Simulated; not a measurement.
trans-Ni(CN)2(CNMe)2 (C₆H₆N₄Ni). Charge 0, multiplicity 3. Geometry PBE-D4/def2-SVP; atoms count from 1.

```xyz
17

Ni   -0.137    0.060   -0.144
C     0.264   -1.740    0.340
N     0.458   -2.879    0.587
C    -1.689    0.204    0.920
N    -2.501    0.222    1.774
C    -3.416    0.219    2.846
H    -4.408    0.580    2.508
H    -3.048    0.883    3.655
H    -3.524   -0.809    3.246
C     0.944    1.205    0.930
N     1.578    1.978    1.559
C     0.975    0.108   -1.668
N     1.849    0.065   -2.458
C     2.942   -0.008   -3.345
H     3.867   -0.251   -2.784
H     3.080    0.963   -3.862
H     2.765   -0.798   -4.103
```

The name describes the singlet; other states may take another shape. At PBE0-D4/def2-TZVP a singlet of charge 0 lies 1.26 eV below the triplet, each at its own geometry.

(1) Estimate the Mulliken populations from the PBE0/def2-TZVP orbitals of the program.

(2) Where does the spin sit?

(3) And the Mayer bond orders between heavy atoms (over 0.3)?

Results:

(1) 
```tsv
atom	charge (e)	spin (α − β)	d electrons
Ni1	0.40	1.52	8.35
C2	-0.39	0.15	–
N3	-0.08	0.01	–
C4	-0.06	0.03	–
N5	0.07	0.05	–
C6	-0.28	0.00	–
H7	0.17	0.00	–
H8	0.19	0.00	–
H9	0.18	0.00	–
C10	-0.39	0.15	–
N11	-0.08	0.01	–
C12	-0.06	0.03	–
N13	0.07	0.05	–
C14	-0.27	0.00	–
H15	0.19	0.00	–
H16	0.18	0.00	–
H17	0.18	0.00	–
```
Mulliken values depend strongly on the basis.

(2) Summed by element: Ni 1.52, C 0.35, N 0.12, H 0.01, of 2 unpaired in all. Largest on single atoms: Ni1 1.52, C2 0.15, C10 0.15.

(3) Ni1–C2 0.77 (1.91 Å); Ni1–C4 0.72 (1.89 Å); Ni1–C10 0.77 (1.91 Å); Ni1–C12 0.72 (1.89 Å); C2–N3 2.94 (1.18 Å); C4–N5 2.46 (1.18 Å); N5–C6 0.93 (1.41 Å); C10–N11 2.94 (1.18 Å); C12–N13 2.46 (1.18 Å); N13–C14 0.92 (1.41 Å).
